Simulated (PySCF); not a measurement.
Numbering as in the mapped SMILES `[O:1]=[C:2]([O-:3])[c:4]1[cH:5][cH:6][cH:7][o:8]1`; H(Xn) means a hydrogen on atom n.

Geometry: GFN2-xTB; GIAO shifts from PySCF, gas phase, non-relativistic, averaged over equivalent atoms.

At PBE0/pcSseg-1 (151 basis functions, 16 s wall time on 1 thread of an x86-64 server CPU, shared host):
```tsv
atoms	δ (ppm)
O1/O3	323.5
O8	312.7
C4	172.5
C2	161.3
C7	137.6
C6	114.1
C5	112.2
H(C7)	6.94
H(C5)	6.58
H(C6)	6.10
```

Referencing at the same level of theory: 17O (σ = 336.08 ppm) vs H2O; 13C (σ = 186.93 ppm) and 1H (σ = 31.72 ppm) against TMS.

Q: Predict the values at BP86/aug-cc-pVDZ on the same geometry.

A: 
```
atoms  δ at BP86/aug-cc-pVDZ  change
O1/O3                  291.5   -32.0
   O8                  290.5   -22.2
   C4                  162.0   -10.5
   C2                  152.9    -8.4
   C7                  127.0   -10.6
   C6                  103.4   -10.7
   C5                  103.4    -8.8
H(C7)                   7.38   +0.44
H(C5)                   6.84   +0.26
H(C6)                   6.38   +0.28
```

Scale: H2O for 17O (σref 335.44); TMS for 13C (σref 193.59), 1H (σref 31.84) (reference shieldings calculated alike).

The largest change is at O1/O3 (carboxylate oxygen). Cost: 211 basis functions, 31 s wall time on 1 thread of an Intel Xeon 6975P-C, shared host. The order of the carbon signals is the same at both levels.

Unscaled 17O shifts of doubly bonded oxygen tend to come out too high, by tens of ppm or more. Experimental scales use liquid or dissolved standards, which lie at an offset from isolated H2O (liquid H2O: subtract about 36 ppm).
